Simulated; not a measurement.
**Abstraction of Cl: AlClF2 + SiH2(CH3)(SiH2) → AlF2 + CH7ClSi2**

Species: AlClF2 `[F][Al]([F])[Cl]`, singlet; SiH2(CH3)(SiH2), doublet; AlF2 `[F][Al][F]`, doublet; CH7ClSi2 `C[SiH2][SiH2]Cl`, singlet. A radical takes Cl: the energy is the difference in strength between the Al–Cl bond broken and the Si–Cl bond made.

Shapes, held fixed at every level: PBE0-D4/def2-TZVP. Flexible molecules stand in one conformer, not always the lowest. Programs: an electronic-structure code. Electronic energies: no zero-point or thermal term.

```tsv
level	kind	ΔE (kJ/mol)	less CCSD(T)/CBS estimate
HF/def2-TZVPP	Hartree–Fock	+46.0	+1.1
PBE-D4/def2-TZVPP	GGA	+34.5	-10.4
PBE0-D4/def2-TZVPP	global hybrid	+39.5	-5.4
B2PLYP/def2-TZVPP	double hybrid	+42.4	-2.5
MP2/def2-TZVPP	perturbation theory	+39.5	-5.4
CCSD(T)/def2-TZVPP	coupled cluster or CI	+48.8	+3.9
CCSD(T)/CBS estimate	coupled cluster or CI	+44.9	0.0
```

The highest level, CCSD(T)/CBS estimate, gives ΔE = +44.9 kJ/mol; the levels span +34.5 to +48.8. The column of differences is taken from that level and isn't an error. No measured value is set beside it here. Open shells run unrestricted unless RO is named. The CBS estimate extrapolates MP2 from def2-TZVPP and def2-QZVPP and adds CCSD(T) − MP2 in the triple-zeta set, cores frozen.

Time and hardware: 19 of the runs behind this (inputs of 3 to 11 atoms) took 0.85 s to 1.7 min of wall time each (median 4 s), on 2 to 4 threads of AMD EPYC 7R13 or Arm Neoverse V1 (where recorded). Some hosts were shared with other jobs. The program was a development build.
